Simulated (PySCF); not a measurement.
**Bonding in `FC(F)(F)c1snnc1C1CC1`**

Species: C6H5F3N2S.
Atom-mapped SMILES: `[F:1][C:2]([F:3])([F:4])[c:5]1[s:6][n:7][n:8][c:9]1[CH:10]1[CH2:11][CH2:12]1` (hydrogens: H13 on C10; H14, H15 on C11; H16, H17 on C12)

Geometry (GFN2-xTB, Å), atoms numbered from 1 in this order:
```xyz
17
C6H5F3N2S angstrom
F      3.6282   -0.2304   -0.7993
C      2.3450   -0.5576   -0.6075
F      2.3345   -1.5687    0.2819
F      1.9044   -1.0839   -1.7659
C      1.5202    0.5897   -0.1621
S      2.1330    2.1716    0.0990
N      0.6374    2.7016    0.5309
N     -0.2542    1.8195    0.4961
C      0.1596    0.5948    0.1139
C     -0.7663   -0.5296    0.0227
C     -2.1886   -0.2474   -0.4009
C     -1.9033   -0.6016    1.0144
H     -0.3175   -1.4585   -0.3014
H     -2.6671   -0.9731   -1.0396
H     -2.4347    0.7793   -0.6214
H     -1.9575    0.1850    1.7503
H     -2.1801   -1.5785    1.3789
```

Bond orders from the PBE0/pcSseg-1 density (PySCF). Isolated species at its GFN2-xTB geometry (one conformer only).

**Question.** How far do the computed orders between heavy atoms stray from the drawn ones?

**Answer.** The largest departure is 0.342, at S6–N7 (drawn aromatic, 1.158), counting aromatic bonds as 1.5. The bonds drawn aromatic range from 1.16 to 1.54.

**Question.** Give the Mayer order of every bond, beside its length.

**Answer.** 
| bond | drawn as | length (Å) | Mayer order |
| --- | --- | --- | --- |
| F1–C2 | single | 1.338 | 0.987 |
| C2–F3 | single | 1.347 | 0.990 |
| C2–F4 | single | 1.346 | 0.990 |
| C2–C5 | single | 1.482 | 0.997 |
| C5–S6 | aromatic | 1.716 | 1.244 |
| S6–N7 | aromatic | 1.645 | 1.158 |
| N7–N8 | aromatic | 1.255 | 1.545 |
| N8–C9 | aromatic | 1.348 | 1.247 |
| C9–C10 | single | 1.459 | 1.018 |
| C10–C11 | single | 1.511 | 0.932 |
| C11–C12 | single | 1.487 | 0.974 |
| C9–C5 | aromatic | 1.388 | 1.284 |
| C12–C10 | single | 1.510 | 0.932 |
| C10–H13 | single | 1.081 | 0.950 |
| C11–H14 | single | 1.079 | 0.953 |
| C11–H15 | single | 1.079 | 0.948 |
| C12–H16 | single | 1.079 | 0.948 |
| C12–H17 | single | 1.079 | 0.953 |

By pair of heavy elements: C–F: all 3 within 0.02 of one another (0.987 to 0.990). C–C: lowest C10–C11 and C12–C10 (0.932, 1.511 Å), highest C9–C5 (1.284, 1.388 Å). Bonds named together lie within 0.004.

**Question.** Sum the orders of all bonds at each heavy atom with more than one neighbour and set the sums beside the valence in the SMILES.

**Answer.** C2 3.964 (drawn 4), C5 3.525 (drawn 4), S6 2.402 (drawn 2), N7 2.703 (drawn 3), N8 2.792 (drawn 3), C9 3.549 (drawn 4), C10 3.832 (drawn 4), C11 3.807 (drawn 4), C12 3.807 (drawn 4). Orders between atoms that aren't bonded are not in these sums.

The Mayer order sums products of elements of PS (density times overlap matrix) between the two atoms' basis functions, so it depends on the basis set.

Cost: the PBE0/pcSseg-1 NMR shielding run behind this (17 atoms in its input) needed 3 min on one thread (processor not recorded).
